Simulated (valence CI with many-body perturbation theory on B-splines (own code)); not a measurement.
Values are calculated unless marked as measured or tabulated.
## Sensitivity of CI+MBPT for At62+

Level of theory: configuration interaction combined with many-body perturbation theory (CI+MBPT): five valence electrons over a frozen Dirac-Fock core [Ar], a basis of 6 s, 6 p, 5 d, 5 f, 1 g functions for each j, with the one-electron correlation potential Σ1, the two-electron term Σ2, the three-electron term Σ3, Breit, model QED; selected CI, second order for the rest, scaled by the run's own slope (own B-spline code, finite nucleus).

No measured spectrum was set against this ion. As an estimate, large intervals hold to a few tenths of a per cent, small ones and those within an open d or f shell to about a per cent. Among the levels kept, up to 420 cm⁻¹ of a level comes from second order outside the variational space, and about a tenth of that is noise between levels of different J, which matters for small intervals. The list stops below the first excitations out of the core. Only levels of the ground parity were solved; by the run's estimate the other parity begins above the list, which can be wrong where configurations are misplaced.

The reference run has the lowest level (3d3/2^4 3d5/2) J=5/2 and an ionisation energy of 6759.18 eV. Its largest variational space holds 9998 state functions.

Levels are named by their leading jj configuration (3d3/2^4 stands for four electrons in 3d with j = 3/2), which in mixed levels can hold well under half, so a name can repeat and another be missing. Letters in brackets count levels of one name in rising energy.

Changed runs:
A. Breit term on → off; QED terms on → off
B. three-electron term on → off
C. highest l with Σ1, explicit Σ2 and valence Breit (higher l get mean screening factors) 3 → 1
D. scale of Σ1 1 → 0 (bad on purpose)

Excitation energies of the reference run in cm⁻¹, and shifts in cm⁻¹:

| Level | Reference | A | B | C | D |
| --- | --- | --- | --- | --- | --- |
| (3d3/2^3 3d5/2^2) J=5/2 [a] | 986249 | +18635 | -1793 | -10539 | -3032 |
| (3d3/2^3 3d5/2^2) J=7/2 [a] | 1091670 | +28212 | -1224 | -1782 | -3044 |
| (3d3/2^3 3d5/2^2) J=11/2 | 1098210 | +47771 | +152 | +15051 | -3030 |
| (3d3/2^3 3d5/2^2) J=3/2 [a] | 1114830 | +16058 | -453 | -11816 | -3069 |
| (3d3/2^3 3d5/2^2) J=9/2 | 1158950 | +36341 | -792 | +4581 | -3073 |
| (3d3/2^3 3d5/2^2) J=5/2 [b] | 1200940 | +27681 | -1865 | -1235 | -3108 |
| (3d3/2^3 3d5/2^2) J=7/2 [b] | 1240400 | +28674 | -62 | -1760 | -3110 |
| (3d3/2^3 3d5/2^2) J=1/2 | 1250100 | +19090 | -1461 | -9282 | -3182 |
| (3d3/2^3 3d5/2^2) J=3/2 [b] | 1426190 | +14042 | -1032 | -14624 | -3256 |
| (3d3/2^2 3d5/2^3) J=5/2 [a] | 2066420 | +36781 | -1869 | -19647 | -6060 |
| (3d3/2^2 3d5/2^3) J=11/2 | 2149630 | +65993 | -686 | +5170 | -6081 |
| (3d3/2^2 3d5/2^3) J=7/2 [a] | 2152140 | +47346 | -1748 | -10559 | -6098 |
| Ionisation energy (eV) | 6759.18 | +3.57 | -0.26 | +2.07 | -2.26 |

Run times: 5 timed runs behind this took 29 to 42 s of wall time each (median 40 s), on one thread of Arm Neoverse N1. The hosts were shared, so the times are rough.
